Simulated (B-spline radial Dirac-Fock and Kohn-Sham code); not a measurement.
**The L3 (2p3/2) hole of protactinium ions: width and yield against charge**

The computed values come from a radial finite-basis atomic code: independent-particle rates on relativistic LDA orbitals of the hole state (multipoles up to L = 3, Coulomb Auger matrix elements, transition energies from Dirac-Fock). Tabulated ground configurations, configuration averages; single configurations, so decays that open only by mixing (as 1s 2s² with 1s 2p² in Be-like ions) are missing and such tiny yields are far too low.

```
 ion           configuration  radiative (eV)  non-radiative (eV)  yield
  Pa        [Rn] 5f2 6d1 7s2            3.40                4.53  0.429
 Pa⁺            [Rn] 5f2 7s2            3.40                4.53  0.429
Pa²⁺            [Rn] 5f2 6d1            3.40                4.53  0.429
Pa³⁺                [Rn] 5f2            3.40                4.53  0.428
Pa⁴⁺                [Rn] 5f1            3.40                4.53  0.428
Pa⁵⁺  [Xe] 4f14 5d10 6s2 6p6            3.40                4.54  0.428
Pa⁶⁺  [Xe] 4f14 5d10 6s2 6p5            3.40                4.54  0.428
Pa⁷⁺  [Xe] 4f14 5d10 6s2 6p4            3.40                4.54  0.428
```
